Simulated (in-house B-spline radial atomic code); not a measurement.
The outermost shell (largest non-relativistic mean radius) with and without relativity; Dirac values are averaged over j. Computed with a B-spline radial code for spherical atoms: non-relativistic Hartree-Fock and Dirac-Hartree-Fock, averages of the configuration (point nuclei without relativity, finite nuclei with it).

For ions that NIST doesn't list, the configuration is carried over from the isoelectronic series.

| ion | configuration | outermost shell | radius non-relativistic (bohr) | radius Dirac (bohr) | radius change (%) | level non-relativistic (eV) | level Dirac (eV) | spin-orbit splitting (eV) |
| --- | --- | --- | --- | --- | --- | --- | --- | --- |
| Mg4+ | [He] 2s2 2p4 | 2s | 0.64834 | 0.6468 | -0.23727 | -179.817 | -180.26 | - |
| Ga4+ | [Ar] 3d9 | 3d | 0.7348 | 0.73736 | 0.34848 | -90.144 | -89.554 | 0.54819 |
| Rb4+ | [Ar] 3d10 4s2 4p3 | 4p | 1.5364 | 1.528 | -0.54645 | -66.943 | -67.172 | 1.1685 |
| I4+ | [Kr] 4d10 5s2 5p1 | 5p | 2.082 | 2.0573 | -1.1857 | -49.341 | -49.744 | 1.527 |
| Lu4+ | [Xe] 4f13 | 5p | 1.3769 | 1.3306 | -3.3628 | -79.651 | -82.418 | 8.088 |
| Po4+ | [Xe] 4f14 5d10 6s2 | 6s | 2.1288 | 1.9188 | -9.8615 | -50.824 | -57.016 | - |
| Db4+ | [Rn] 5f14 6d1 | 6d | 1.9145 | 1.9684 | 2.817 | -45.277 | -43.024 | 1.3767 |
| Fl4+ | [Rn] 5f14 6d9 7s1 | 7s | 2.5 | 1.9739 | -21.045 | -43.087 | -57.021 | - |
| Ts4+ | [Rn] 5f14 6d10 7s2 7p1 | 7p | 2.5326 | 2.3336 | -7.8598 | -41.475 | -44.878 | 12.135 |

Cost: 18 timed runs behind this took 0.03 to 2.3 s of wall time each (median 0.47 s), on one thread (processor not recorded).
